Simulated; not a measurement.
The fermium ion Fm+, 99 electrons, occupied as [Rn] 5f12 6f1 (not the ground configuration). Calculated with a radial shooting solver on a logarithmic mesh with Libxc functionals: scalar-relativistic Kohn-Sham, r2SCAN, spin-polarised, spherical densities, finite nucleus; open shells are filled with parallel spins first (spin-orbit coupling, left out, can overturn this in heavy ions); meta-GGA in the generalised Kohn-Sham scheme; Fermi nuclear charge, rms radius 5.89 fm (estimated from 0.836 A^(1/3) + 0.57 fm).

X-ray form factor f0, the Fourier transform of the density (f0(0) = 99):

sin(theta)/lambda (1/angstrom)  f0 (electrons)
0.05                                    97.186
0.1                                     94.332
0.15                                    90.416
0.2                                     85.727
0.25                                    80.799
0.3                                     75.989
0.4                                     67.400
0.5                                     60.377
0.6                                     54.629
0.8                                     45.732
1                                       39.153
1.25                                    32.915
1.5                                     27.898
2                                       20.249

Run time: the run behind this took 0.48 s of wall time on one thread (processor not recorded).
